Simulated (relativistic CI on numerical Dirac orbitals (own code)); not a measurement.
**Electric-dipole lines of Pu VI**

Computed by Dirac-Coulomb-Breit CI, orbitals from a KLI potential per configuration, QED by a radiative potential, valence Slater integrals scaled by 0.85, P86 correlation energy added to each configuration (own radial code, finite nucleus).

Configurations in the expansion (outside the closed core [Xe] 4f14 5d10): 5f3 6s2 6p6, 5f2 6s2 6p6 6d, 5f3 6s2 6p5 6d, 5f4 6s2 6p5, 5f2 6s2 6p6 7s, 5f2 6s2 6p6 5g, 5f2 6s2 6p6 7p, 5f3 6s2 6p5 7s, 5f2 6s2 6p6 7d, 5f2 6s2 6p6 8s, 5f2 6s2 6p6 6f, 5f3 6s 6p6 6d, 5f2 6s2 6p6 8p, 5f 6s2 6p6 6d 6f, 5f4 6s 6p6, 5f 6s2 6p6 6d 7p, 5f2 6s2 6p6 8d, 5f2 6s2 6p6 9s, 5f2 6s2 6p6 6g, 5f 6s2 6p6 5g 7p, 5f 6s2 6p6 7s 7p, 5f2 6s 6p6 7s2, 5f 6s2 6p6 6d2, 6s2 6p6 6d3, 5f 6s2 6p5 6d3, 6s2 6p6 6d2 7s, 6s2 6p6 5g 6d2, 6s2 6p6 6d2 7p, 5f 6s2 6p6 6d 7s, 5f 6s2 6p5 6d2 7s, 6s2 6p6 6d 7s2, 6s2 6p6 5g 6d 7s, 6s2 6p6 6d 7s 7p. Double excitations out of closed p, d and f shells are left out; levels of such configurations are missing from the list, as are those of other unlisted configurations, and high levels can miss mixing partners.

```csv
λ vac (nm),Lower,Upper,A (s⁻¹),log gf,S velocity/length
82.689,5f3 6s2 6p6 4I°_11/2 [2],5f2 6s2 6p6 6d 4H_9/2 [111],2.19e+08,-0.65,0.25
83.676,5f3 6s2 6p6 2K°_13/2 [14],5f2 6s2 6p6 6d 2I_11/2 [249],2.89e+08,-0.44,0.28
83.928,5f3 6s2 6p6 4I°_11/2 [2],5f2 6s2 6p6 6d 4H_9/2 [100],2.12e+08,-0.65,0.23
83.989,5f3 6s2 6p6 4I°_9/2 [1],5f2 6s2 6p6 6d 4H_7/2 [68],6.88e+08,-0.24,0.23
84.083,5f3 6s2 6p6 2I°_11/2 [25],5f2 6s2 6p6 6d 2H_9/2 [332],5.70e+08,-0.22,0.30
84.117,5f3 6s2 6p6 4I°_15/2 [10],5f2 6s2 6p6 6d 4H_13/2 [179],6.73e+08,0.00,0.28
84.664,5f3 6s2 6p6 4I°_13/2 [4],5f2 6s2 6p6 6d 4H_11/2 [133],8.78e+08,0.05,0.27
84.716,5f3 6s2 6p6 4I°_11/2 [2],5f2 6s2 6p6 6d 4H_9/2 [95],6.47e+08,-0.16,0.28
84.969,5f3 6s2 6p6 2L°_15/2 [31],5f2 6s2 6p6 6d 2I_13/2 [361],1.29e+09,0.29,0.30
84.972,5f3 6s2 6p6 4I°_13/2 [4],5f2 6s2 6p6 6d 4G_11/2 [131],1.43e+08,-0.73,0.27
85.093,5f3 6s2 6p6 4I°_9/2 [1],5f2 6s2 6p6 6d 4H_7/2 [65],3.88e+08,-0.47,0.29
85.553,5f3 6s2 6p6 2I°_13/2 [29],5f2 6s2 6p6 6d 2H_11/2 [350],8.87e+08,0.07,0.30
85.615,5f3 6s2 6p6 4I°_15/2 [10],5f2 6s2 6p6 6d 2K_13/2 [160],3.48e+08,-0.27,0.26
85.655,5f3 6s2 6p6 2K°_13/2 [14],5f2 6s2 6p6 6d 2I_11/2 [223],6.38e+08,-0.07,0.27
85.690,5f3 6s2 6p6 2L°_15/2 [20],5f2 6s2 6p6 6d 2K_13/2 [260],1.28e+09,0.29,0.27
85.700,5f3 6s2 6p6 4I°_15/2 [10],5f2 6s2 6p6 6d 4I_15/2 [159],3.47e+08,-0.21,0.31
85.719,5f3 6s2 6p6 4F°_9/2 [12],5f2 6s2 6p6 6d 2G_7/2 [203],3.98e+08,-0.45,0.33
85.906,5f3 6s2 6p6 2H°_11/2 [21],5f2 6s2 6p6 6d 2G_9/2 [270],4.23e+08,-0.33,0.32
86.106,5f3 6s2 6p6 2H°_9/2 [5],5f2 6s2 6p6 6d 4G_7/2 [130],2.45e+08,-0.66,0.23
86.249,5f3 6s2 6p6 4I°_11/2 [2],5f2 6s2 6p6 6d 4I_11/2 [87],1.77e+08,-0.63,0.31
86.714,5f3 6s2 6p6 2L°_17/2 [32],5f2 6s2 6p6 6d 2K_15/2 [346],1.31e+09,0.37,0.28
86.749,5f3 6s2 6p6 4I°_13/2 [4],5f2 6s2 6p6 6d 4I_13/2 [112],3.55e+08,-0.25,0.29
86.944,5f3 6s2 6p6 2L°_15/2 [20],5f2 6s2 6p6 6d 2K_15/2 [245],2.41e+08,-0.36,0.27
87.408,5f3 6s2 6p6 4F°_3/2 [3],5f2 6s2 6p6 6d 4F_3/2 [94],5.80e+08,-0.58,0.44
87.810,5f3 6s2 6p6 4I°_11/2 [2],5f2 6s2 6p6 6d 4I_11/2 [75],2.39e+08,-0.48,0.27
87.927,5f3 6s2 6p6 2H°_9/2 [5],5f2 6s2 6p6 6d 4H_9/2 [111],2.49e+08,-0.54,0.34
88.869,5f3 6s2 6p6 4I°_9/2 [1],5f2 6s2 6p6 6d 4I_9/2 [52],3.97e+08,-0.33,0.28
88.991,5f3 6s2 6p6 4F°_7/2 [8],5f2 6s2 6p6 6d 2G_7/2 [125],3.09e+08,-0.53,0.38
89.178,5f3 6s2 6p6 4F°_9/2 [12],5f2 6s2 6p6 6d 4F_9/2 [162],3.45e+08,-0.39,0.40
91.441,5f3 6s2 6p6 2G°_7/2 [39],5f2 6s2 6p6 6d 2F_5/2 [399],1.03e+09,-0.11,0.38
```

Terms are leading LS components. Brackets give the number of a level in order of energy, since labels repeat. The list gives strong lines, with weight on those to low levels, among the lowest 400 of 8313 levels, so that lines to higher ones, which can be the strongest, are missing. Levels whose partners in the same complex of configurations lie outside the list can be far off, and so can their lines. Rates are taken at the computed energies, electric ones in the length gauge. A velocity-to-length ratio far from 1 marks an uncertain rate.

At this charge configurations can still be misplaced by up to about 7 % of their energy. Levels and lines within the n = 5 or 6 shells can be off by up to 10 % or somewhat more, and those that change n by about 2 %, since core polarisation is missing. Levels that differ in their count of f electrons can be misplaced by several ten thousand cm⁻¹, since the correlation energy of f electrons is missing or only estimated; rates across such gaps can be off by orders of magnitude.

LS names give the leading component of a level, which can be under half, so a name can repeat, a term be missing and a line seem to break the LS rules.

Timing: the run behind this took 13 s (wall time) on one thread of Arm Neoverse V2. The host was shared with other jobs, which can slow a run.
